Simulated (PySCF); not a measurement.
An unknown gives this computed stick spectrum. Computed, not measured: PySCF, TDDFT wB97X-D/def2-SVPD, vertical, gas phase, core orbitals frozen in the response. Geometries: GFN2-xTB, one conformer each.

```
state  E (eV)       f
   S1    6.08   0.018
   S2    6.53  0.0015
   S3    6.78   0.014
   S4    7.19   0.021
   S5    7.28   0.045
   S6    7.55  0.0035
   S7    7.74   0.021
   S8    7.79   0.012
```

Orbital energies (eV): HOMO-3 -11.34, HOMO-2 -10.93, HOMO-1 -10.13, HOMO -9.09, LUMO 1.42, LUMO+1 1.87, LUMO+2 2.01.

Question: Which structure fits? All have the formula C2H9FSSi2.
A. `CS[Si@H](F)C[SiH3]`
B. `C[C@H](F)[SiH2]S[SiH3]`
C. `CS[SiH2][SiH2]CF`

Answer: B. Its S1, at 6.08 eV, is the highest among the candidates; the nearest of the others has S1 at 5.81 eV. S1 is HOMO→LUMO (95%). Löwdin shares by element: HOMO sulfur 66%, silicon 17%, carbon 5% or more; LUMO silicon 40%, sulfur 24%, hydrogen 7% or more (atoms not listed hold the other 28%). At the same level the other candidates give, for their lowest levels:
- `CS[SiH2][SiH2]CF`: 5.40 eV (f 0.004); 5.77 eV (f 0.002); 6.26 eV (f 0.014); 6.75 eV (f 0.004); 6.79 eV (f 0.007); T1 5.12 eV; HOMO -8.61, LUMO 1.06 eV
- `CS[Si@H](F)C[SiH3]`: 5.81 eV (f 0.000); 6.65 eV (f 0.042); 6.99 eV (f 0.038); 7.47 eV (f 0.021); 7.53 eV (f 0.002); T1 5.45 eV; HOMO -8.91, LUMO 1.64 eV

Shape of the structure used: `[CH3:1][C@H:2]([F:3])[SiH2:4][S:5][SiH3:6]`: C1–C2–Si4–S5 54°, C2–Si4–S5–Si6 52°.
Triplets come from the Tamm–Dancoff approximation.

Cost: 3 timed runs behind this (TDDFT wB97X-D/def2-SVPD; inputs of 15 atoms) needed 64 to 69 s of wall time each, on one thread of Arm Neoverse N1 or Arm Neoverse V1. The hosts were shared with other jobs, which can slow a run.
